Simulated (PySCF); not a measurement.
Cartesian coordinates in Å; atom numbers follow the order of the lines, from 1:
```xyz
5

Hg    0.0029    0.0012    0.0000
C     0.0035    0.0117    2.0157
N    -0.0034    0.0174    3.1757
C    -0.0003   -0.0106   -2.0157
N    -0.0026   -0.0196   -3.1757
```

Geometry: PBE0-D3(BJ)/def2-SVP; GIAO absolute shieldings from PySCF 2.14.0 with density-fitted response routines, gas phase, scalar relativity only through the core potential, averaged over equivalent atoms.

At PBE0/pcSseg-1 (def2-TZVP on Hg) (111 basis functions, 7.8 s wall time on 1 thread of an x86-64 server CPU, shared host):
```tsv
atoms	σ (ppm)
C2/C4	65.6
N3/N5	-93.6
```

Predict the values at KT2/pcSseg-1 (def2-TZVP on Hg) on the same geometry.

Answers


| atoms | σ at KT2/pcSseg-1 (def2-TZVP on Hg) | change |
| --- | --- | --- |
| C2/C4 | 80.9 | +15.3 |
| N3/N5 | -65.2 | +28.4 |

The largest change is at N3/N5 (nitrogen bonded to C). Cost: 111 basis functions, 11 s wall time on 1 thread of an x86-64 server CPU, shared host.

Hg is described by an effective core potential, so it has no shielding of its own here; spin–orbit effects on the atoms bonded to it, which can be large, are absent, and the values of these neighbours are rough.
